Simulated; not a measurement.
Values are calculated unless marked as measured or tabulated.
Bk32+, configuration [Kr] 4d10 4f13 5s2 5p3 5d1 (not the ground configuration).

Code: a radial shooting solver on a logarithmic mesh with Libxc functionals. Model: Dirac Kohn-Sham, LDA (Slater exchange, Perdew-Wang correlation), spin-unpolarised, spherical densities, finite nucleus; open shells are shared between the two j in proportion to 2j + 1; Fermi nuclear charge, rms radius 5.82 fm (estimated from 0.836 A^(1/3) + 0.57 fm).

Energy parts (Ry):
part                        energy
total                  -63408.9838
kinetic                 80147.1377
electron-nucleus      -161135.4843
Hartree                 18523.0248
exchange-correlation     -943.6620

Orbitals (lengths in bohr, moments of r in powers of bohr; r(max) is where P^2 peaks; r(90%) holds 90 % of the orbital's charge):
| orbital | occ. | eigenvalue (Ry) | r(max) | r(90%) | <1/r> | <r^4> | small-component weight |
|---|---|---|---|---|---|---|---|
| 1s1/2 | 2 | -9746.699 | 0.007368 | 0.0235 | 134.9 | 1.477e-07 | 1.44e-01 |
| 2s1/2 | 2 | -1917.394 | 0.04474 | 0.0827 | 34.56 | 0.00001945 | 3.43e-02 |
| 2p1/2 | 2 | -1857.871 | 0.03138 | 0.0712 | 34.59 | 0.00001089 | 3.46e-02 |
| 2p3/2 | 4 | -1490.889 | 0.04099 | 0.0857 | 24.24 | 0.00002258 | 2.86e-02 |
| 3s1/2 | 2 | -545.3049 | 0.1266 | 0.201 | 12.52 | 0.0006866 | 1.19e-02 |
| 3p1/2 | 2 | -517.5851 | 0.1166 | 0.193 | 12.44 | 0.0005739 | 1.19e-02 |
| 3p3/2 | 4 | -431.5840 | 0.1355 | 0.219 | 9.694 | 0.0009723 | 1.01e-02 |
| 3d3/2 | 4 | -387.5115 | 0.1037 | 0.196 | 9.600 | 0.0006047 | 1.00e-02 |
| 3d5/2 | 6 | -370.5651 | 0.1086 | 0.203 | 9.077 | 0.0007006 | 9.59e-03 |
| 4s1/2 | 2 | -193.3477 | 0.2795 | 0.416 | 5.434 | 0.01304 | 4.51e-03 |
| 4p1/2 | 2 | -180.5260 | 0.2745 | 0.417 | 5.336 | 0.01295 | 4.42e-03 |
| 4p3/2 | 4 | -156.8375 | 0.3098 | 0.466 | 4.394 | 0.02039 | 3.75e-03 |
| 4d3/2 | 4 | -136.4135 | 0.2958 | 0.467 | 4.234 | 0.02007 | 3.55e-03 |
| 4d5/2 | 6 | -132.0569 | 0.3056 | 0.481 | 4.052 | 0.02259 | 3.40e-03 |
| 4f5/2 | 5.57143 | -105.3243 | 0.2540 | 0.468 | 3.831 | 0.01977 | 3.08e-03 |
| 4f7/2 | 7.42857 | -104.0975 | 0.2581 | 0.474 | 3.763 | 0.02084 | 3.02e-03 |
| 5s1/2 | 2 | -90.85296 | 0.5516 | 0.778 | 2.667 | 0.1629 | 1.82e-03 |
| 5p1/2 | 1 | -85.23885 | 0.5591 | 0.795 | 2.588 | 0.1768 | 1.75e-03 |
| 5p3/2 | 2 | -77.63019 | 0.6170 | 0.867 | 2.257 | 0.2514 | 1.56e-03 |
| 5d3/2 | 0.4 | -68.83838 | 0.6341 | 0.906 | 2.133 | 0.2952 | 1.43e-03 |
| 5d5/2 | 0.6 | -67.43790 | 0.6497 | 0.925 | 2.071 | 0.3211 | 1.39e-03 |
| 6s1/2 | 0 | -53.15374 | 0.9554 | 1.27 | 1.586 | 1.187 | 9.69e-04 |
| 6p1/2 | 0 | -50.40641 | 0.9791 | 1.30 | 1.543 | 1.316 | 9.37e-04 |
| 6p3/2 | 0 | -46.94987 | 1.057 | 1.40 | 1.392 | 1.735 | 8.61e-04 |

The highest occupied level is 5d5/2 at -917.54 eV. The density falls to 0.001 e/bohr^3 at r = 1.39 bohr.

The calculation behind this needed 0.14 s of wall time on one thread (processor not recorded).
